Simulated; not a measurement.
`[SiH3]C=[Se]` + `CO[SiH2]S` → `CO[SiH2]S[SiH3]` + `C=[Se]`  (ligand exchange at the Si–C bond)

Isolated molecules relaxed with PBE0-D4/def2-TZVP; ΔE leaves out vibrations. CCSD(T)/CBS adds triple-zeta CCSD(T) − MP2 to the extrapolated MP2 energy (def2 sets, frozen cores). This one scheme is used for every species. Functionals use def2-TZVPP. For Se outer-core shells are correlated without core-valence functions, which leaves a few kJ/mol of doubt a bond. Scalar relativity is left out up to krypton. Each species was taken in one conformer, which may not be the lowest.

`[SiH3]C=[Se]`:

```xyz
7

Si   -0.529   -0.053    0.611
C     0.618   -0.027   -0.867
Se    2.044    0.988   -0.985
H    -0.589   -1.440    1.148
H    -1.897    0.324    0.162
H    -0.039    0.888    1.643
H     0.392   -0.680   -1.712
```

`CO[SiH2]S`:

Z-matrix (Å, degrees):
```
C
O 1 1.410
H 1 1.091 2 108.1
H 1 1.096 2 111.7 3 119.3
H 1 1.095 2 111.3 3 -119.1
Si 2 1.639 1 122.6 3 -170.3
S 6 2.120 2 109.8 1 171.1
H 6 1.488 2 108.6 1 49.0
H 6 1.485 2 111.9 1 -72.6
H 7 1.344 6 94.3 2 -69.2
```

`CO[SiH2]S[SiH3]`:

Cartesian coordinates in Å:
```
C 1.875 -0.808 -0.449
O 1.759 0.596 -0.521
Si 0.349 1.403 -0.359
S -0.599 1.035 1.523
Si -2.050 -0.377 0.842
H 1.583 -1.177 0.539
H 1.255 -1.300 -1.207
H 2.919 -1.070 -0.628
H -0.614 0.996 -1.420
H 0.697 2.836 -0.439
H -2.705 -0.918 2.058
H -1.406 -1.483 0.089
H -3.063 0.268 -0.030
```

`C=[Se]`:

Z-matrix (Å, degrees):
```
C
Se 1 1.741
H 1 1.087 2 121.8
H 1 1.087 2 121.8 3 -180.0
```

```tsv
species	PBE0 energy (Eh)
`[SiH3]C=[Se]`	-2731.07645
`CO[SiH2]S`	-804.35841
`CO[SiH2]S[SiH3]`	-1094.96205
`C=[Se]`	-2440.49745
```

Work out ΔE.

ΔE = (-1094.96205) + (-2440.49745) − (-2731.07645) − (-804.35841) = -0.02464 Eh = -64.7 kJ/mol. CCSD(T)/CBS gives -67.3 kJ/mol.

What do rigid-rotor, harmonic-oscillator terms from PBE0-D4/def2-TZVP frequencies (298.15 K, 1 bar) make of the CCSD(T)/CBS value? (Best estimate.)

The calculation gave: ΔZPE = +7.0 kJ/mol, ΔH = -60.4 kJ/mol, ΔS = -19 J/(mol·K), ΔG = -54.8 kJ/mol. Modes under 50 cm⁻¹ make the entropy rough.

Largest T1 diagnostic among the species: 0.015.

From PBE to PBE0 (25 % exact exchange), in def2-TZVPP and without D4, ΔE moves by −3.1 kJ/mol. At CCSD(T), def2-SVP lies +6.3 kJ/mol from the extrapolated value and def2-TZVPP +2.4 kJ/mol. The D4 term adds −7.4 kJ/mol with B3LYP and −4.4 kJ/mol with PBE0; it sums over pairs of atoms, weighted by their polarisabilities, and B3LYP, whose exchange is more repulsive, gets the larger term.

B3LYP here is the variant with VWN-RPA as its local correlation; programs differ in this.

Wall times of runs on species here (4 to 13 atoms): PBE0-D4/def2-TZVPP single point (4 runs), 0.55 to 4.9 s each on 2 to 4 threads; CCSD(T)/def2-SVP single point (4 runs), 0.55 to 7 s each on 2 to 4 threads; PBE0-D4/def2-TZVP relaxation (4 runs), 2.4 to 46 s each on 2 to 4 threads, plus one NVIDIA H100 GPU for one of the runs; CCSD(T)/def2-TZVPP single point (4 runs), 2 s to 4.9 min each on 2 to 4 threads, plus one NVIDIA H100 GPU for one of the runs; PBE0-D4/def2-TZVP vibrational analysis (4 runs), 11 s to 3.7 min each on 2 to 4 threads, plus one NVIDIA H100 GPU for one of the runs. They ran on various AMD EPYC, Arm Neoverse and Intel Xeon processors (where recorded). Some hosts and some GPUs were shared with other jobs. The program was a development build.
